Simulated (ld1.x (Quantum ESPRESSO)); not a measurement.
## LDA (PZ) TM dataset for hafnium, scalar-relativistic all-electron reference.

The input file (ld1.x (Quantum ESPRESSO) 7.5):

```
&input
   title='Hf', zed=72., rel=1, dft='PZ', iswitch=3,
   config='[Xe] 4f14 5d2 6s1.75 6p0.25',
   nld=3, rlderiv=3.30, eminld=-7.0, emaxld=5.0, deld=0.02
 /
 &inputp
   pseudotype=2, tm=.true., lloc=2,
   nlcc=.true.,
   file_pseudopw='Hf.UPF', file_wfcaegen='ae.wfc', file_wfcncgen='nc.wfc', file_beta='beta', file_chi='chi'
 /
3
5S  1  0   2.00   0.00  1.20  1.20  0.0
5P  2  1   6.00   0.00  2.05  2.05  0.0
5D  3  2   2.00   0.00  3.05  3.05  0.0
 &test
   configts(1)='5s2 5p6 5d2 6s1.75 6p0.25'
 /
```

Command:

```bash
ld1.x < Hf.in > Hf.out
```

Resulting log (shortened: banner, matrices, multipoles, cross overlaps and the repeated all-electron block are left out):

```
[... start of the log left out ...]

       r > 0.91 : true rho core
       r < 0.91 : rho core = a sin(br)/r    a=  29.15  b=   2.88

      Integrated core pseudo-charge :  15.17

      Wfc   5S  rcut= 1.189  Using Troullier-Martins method

      Wfc   5P  rcut= 2.061  Using Troullier-Martins method

       Warning: n=2, l=0 expected 1 nodes, found 2
       Setting wfc to zero for this iteration
       (This warning will only be printed once per wavefunction)

     ------------------- End of pseudopotential generation -------------------

     Computing logarithmic derivative in   3.29400

       Warning: n=1, l=0 expected 0 nodes, found 1
       Setting wfc to zero for this iteration
       (This warning will only be printed once per wavefunction)

       Warning: n=2, l=1 expected 0 nodes, found 1
       Setting wfc to zero for this iteration
       (This warning will only be printed once per wavefunction)

       Warning: n=3, l=1 expected 1 nodes, found 0
       Setting wfc to zero for this iteration
       (This warning will only be printed once per wavefunction)

 %%%%%%%%%%%%%%%%%%%%%%%%%%%%%%%%%%%%%%%%%%%%%%%%%%%%%%%%%%%%%%%%%%%%%%%%%%%%%%
     Error in routine run_pseudo (1):
     Errors in PS-KS equation
 %%%%%%%%%%%%%%%%%%%%%%%%%%%%%%%%%%%%%%%%%%%%%%%%%%%%%%%%%%%%%%%%%%%%%%%%%%%%%%

     stopping ...
```

The run stopped because the pseudo-atom solver did not find the valence states with the expected number of nodes, which is the usual sign of a ghost state.

The run took about 1.1 s on one core of a shared server CPU.
